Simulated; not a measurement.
Computed with an electronic-structure code on PBE0-D4/def2-TZVP structures; ΔE is electronic, products minus reactants. CCSD(T)/CBS is the MP2 limit (def2-TZVPP, def2-QZVPP) plus CCSD(T) − MP2 in def2-TZVPP, frozen cores. This one scheme is used for every species. For Ge outer-core shells are correlated without core-valence functions, which leaves a few kJ/mol of doubt a bond. Scalar relativity is left out up to krypton. Each species was taken in one conformer, which may not be the lowest.

`[SiH3]C[SiH](Cl)Cl` + `[NH2][GeH2][Cl]` → `[Cl][GeH2][NH][SiH](Cl)Cl` + `C[SiH3]`  (ligand exchange at the Si–C bond)

```tsv
level	ΔE (kJ/mol)
MP2/def2-TZVPP	-58.7
CCSD/def2-TZVPP	-58.8
HF/def2-QZVPP	-65.8
MP2/CBS(def2)	-58.2
```

Problem. What does CCSD(T)/CBS give? (Best estimate.)

Solution. The calculation gave: -57.2 kJ/mol. The listed levels differ from it by -1.5, -1.6, -8.6, -1.0 kJ/mol.

Largest T1 diagnostic among the species: 0.010.

In def2-TZVPP, CCSD(T) changes the Hartree–Fock value by +7.3 kJ/mol (the triples alone add +1.0 kJ/mol) and MP2 changes it by +6.4 kJ/mol. The D4 term adds −3.3 kJ/mol with B3LYP and −1.9 kJ/mol with PBE0; it sums over pairs of atoms, weighted by their polarisabilities, and B3LYP, whose exchange is more repulsive, gets the larger term.

B3LYP here is the variant with VWN-RPA as its local correlation; programs differ in this.

CCSD(T)/CBS has its own doubt, a few kJ/mol and more with outer-core shells, so smaller differences from it don't rank the levels.

Wall times of runs on species here (7 to 11 atoms): PBE0-D4/def2-TZVPP single point (4 runs), 0.7 to 6 s each on 2 to 4 threads, plus one NVIDIA H100 GPU for one of the runs; PBE0-D4/def2-TZVP vibrational analysis (3 runs), 18 s to 4 min each on 2 to 4 threads. They ran on various AMD EPYC and Arm Neoverse processors (where recorded). Some hosts and some GPUs were shared, and the program was a development build.
